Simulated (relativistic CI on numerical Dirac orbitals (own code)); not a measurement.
Calculated at this level of theory: Dirac-Coulomb-Breit CI, orbitals from a KLI potential per configuration, model QED (radiative potential, 1s self-energy scaled to tabulated hydrogen-like ionisation energies), unscaled Slater integrals (own radial code, finite nucleus).

The strongest absorption lines from the ground level of an ion, among the configurations computed and to levels below about 4830 eV (vacuum wavelength in nm, gf): 0.26799 (4.5), 0.26877 (5.5), 0.26879 (6.3), 0.26985 (1.2), 0.26999 (1.6), 0.30120 (1), 0.33077 (0.56), 1.4415 (0.69).

Problem. Which ion is it?
A. Fm⁷⁵⁺
B. Ra⁶¹⁺
C. Fm⁷¹⁺
D. Fm⁷³⁺

Solution. D. Fm⁷³⁺ has 27 electrons and the ground level 3s2 3p6 3d9 2D_5/2; the strongest line goes to 3s2 3p6 3d8 4f 2D°_5/2. The pattern of lines fixes the number of electrons, and along that sequence the line energies rise steadily with the charge (about as its square where n changes within one kind of shell, about linearly where n is kept but much faster in heavy ions where fine structure, which grows about as Z⁴, sets the gap, and irregularly where shells cross), which fixes Z. Configurations outside the model, such as inner-shell arrays, can give stronger lines. At this charge energies of transitions that change n are usually good to better than 1 %, and those within a shell (Δn = 0) to a few per cent.

LS names give the leading component of a level, which can be under half, so a name can repeat, a term be missing and a line seem to break the LS rules.

Timing: the run behind this took 0.49 s of wall time on one thread (processor not recorded).
